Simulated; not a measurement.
Consider the formal exchange of groups at a Te–C bond: `C[Te]C=N` + `O[SiH](F)F` → `C[Te][SiH](O)F` + `N=CF`.

Program: an electronic-structure code. Geometries: PBE0-D4/def2-TZVP. ΔE: electronic, gas phase. CCSD(T)/CBS adds triple-zeta CCSD(T) − MP2 to the extrapolated MP2 energy (def2 sets, frozen cores). This one scheme is used for every species. Functionals use def2-TZVPP. def2 core potentials past Kr. For Te outer-core shells are correlated without core-valence functions, which leaves a few kJ/mol of doubt a bond. One conformer a species, not always the lowest.

CCSD(T)/CBS gives +30.1 kcal/mol.

Q: Another level gave +27.0 kcal/mol. Which?
A. SCS-MP2/def2-TZVPP
B. B2PLYP/def2-TZVPP
C. PBE-D4/def2-TZVPP
D. r2SCAN-D4/def2-TZVPP

A: D. r2SCAN-D4 27.0, B2PLYP 29.5, PBE-D4 24.0, SCS-MP2/def2-TZVPP 31.1 kcal/mol.

Largest T1 diagnostic among the species: 0.013.

In def2-TZVPP, CCSD(T) changes the Hartree–Fock value by +1.0 kcal/mol (the triples alone add −0.2 kcal/mol) and MP2 changes it by +2.0 kcal/mol. The D4 term adds −0.8 kcal/mol with B3LYP and −0.5 kcal/mol with PBE0; it sums over pairs of atoms, weighted by their polarisabilities, and B3LYP, whose exchange is more repulsive, gets the larger term.

B3LYP here is the variant with VWN-RPA as its local correlation; programs differ in this.

CCSD(T)/CBS has its own doubt, a few kJ/mol and more with outer-core shells, so smaller differences from it don't rank the levels.

Wall-clock times of runs on species here (5 to 10 atoms): PBE-D4/def2-TZVPP single point (4 runs), 0.8 to 2.6 s each; r2SCAN-D4/def2-TZVPP single point (4 runs), 1.5 to 5.5 s each; PBE0-D4/def2-TZVP relaxation (4 runs), 7 to 52 s each; CCSD(T)/def2-TZVPP single point (4 runs), 5.5 s to 4.9 min each. They ran on 2 to 4 threads of Arm Neoverse V2 (where recorded). Some hosts were shared, so the times are rough. The program was a development build.
